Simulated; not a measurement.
The gradient vanishes at this geometry of C4H11Ge (point group C1).

```xyz
16

C     -1.8694    -0.8524    -0.7079
C     -0.6477    -0.0197    -0.5117
C     -0.9754     1.2934     0.2072
C      0.4352    -0.8436     0.2385
Ge     2.2286    -0.0061     0.3709
H     -2.7028    -0.7859    -0.0191
H     -1.8826    -1.6493    -1.4406
H     -0.2374     0.2227    -1.5007
H     -1.7359     1.8541    -0.3393
H     -1.3605     1.0974     1.2120
H     -0.0964     1.9330     0.3077
H      0.0909    -1.0749     1.2504
H      0.5825    -1.8012    -0.2668
H      2.2573     1.1564     1.3826
H      3.2561    -1.0629     0.8245
H      2.6576     0.5390    -1.0078
```
Charge 0, spin multiplicity 2.

Task: Is this stationary point a minimum or a saddle point for B3LYP (VWN5)/def2-TZVP, unrestricted? Give the evidence from the Hessian.

Result: Minimum. Harmonic wavenumbers (cm⁻¹): 64, 110, 119, 162, 239, 285, 368, 417, 488, 497, 553, 674, 789, 829, 837, 885, 893, 916, 946, 1043, 1083, 1160, 1206, 1229, 1322, 1363, 1412, 1452, 1464, 1494, 1502, 2114, 2120, 2123, 2979, 3024, 3031, 3074, 3084, 3096, 3130, 3230. Another start of this set ends 56.7 kJ/mol lower at this level ([CH2][Ge@@H]([CH3])[CH2]C; C1). At this point <S²> = 0.75.
